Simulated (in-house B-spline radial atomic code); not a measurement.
Successive ionisation energies of meitnerium; each step leads to the configuration of the next row (after the last: [Kr] 4d10 4f14 5s2 5p2). NIST's values go from ground level to ground level; the uncertainty of those that are theory runs from under 0.1 % in few-electron ions to several per cent in heavy many-electron ones. Computed with an all-electron radial atomic-structure program (B-spline basis): non-relativistic Hartree-Fock, average of the configuration, point nuclei.

For ions that NIST doesn't list, the configuration is carried over from the isoelectronic series.

This level leaves out relativity, spin-orbit splitting included, which matters for heavy ions.

| ion | configuration | ionisation energy (eV) | tabulated value (eV) | tabulated kind | computed minus tabulated (eV) | highest orbital | largest mean radius (bohr) |
| --- | --- | --- | --- | --- | --- | --- | --- |
| Mt37+ | [Xe] 4f14 5d4 | 1289.6 | 1311 | tabulated theory | -21.4 | 5d | 0.55356 |
| Mt38+ | [Xe] 4f14 5d3 | 1331.1 | 1352 | tabulated theory | -20.9 | 5d | 0.55031 |
| Mt39+ | [Xe] 4f14 5d2 | 1372.9 | 1397 | tabulated theory | -24.1 | 5d | 0.54711 |
| Mt40+ | [Xe] 4f14 5d1 | ? | ? | tabulated theory | ? | ? | ? |
| Mt41+ | [Xe] 4f14 | 1604.7 | - | - | - | 5p | 0.53241 |
| Mt42+ | [Kr] 4d10 4f14 5s2 5p5 | ? | - | - | - | ? | ? |
| Mt43+ | [Kr] 4d10 4f14 5s2 5p4 | 1690.7 | - | - | - | 5p | 0.52725 |
| Mt44+ | [Kr] 4d10 4f14 5s2 5p3 | 1734.2 | - | - | - | 5p | 0.52487 |

(1) Fill in the row of Mt40+.

(2) Fill in the row of Mt42+.

Results:

(1) ionisation energy (eV): 1415.1; tabulated value (eV): 1439; computed minus tabulated (eV): -23.9; highest orbital: 5d; largest mean radius (bohr): 0.54396.

(2) ionisation energy (eV): 1647.6; highest orbital: 5p; largest mean radius (bohr): 0.52966.

Cost: 9 timed runs behind this took 0.07 to 0.12 s of wall time each (median 0.1 s), on one thread (processor not recorded).
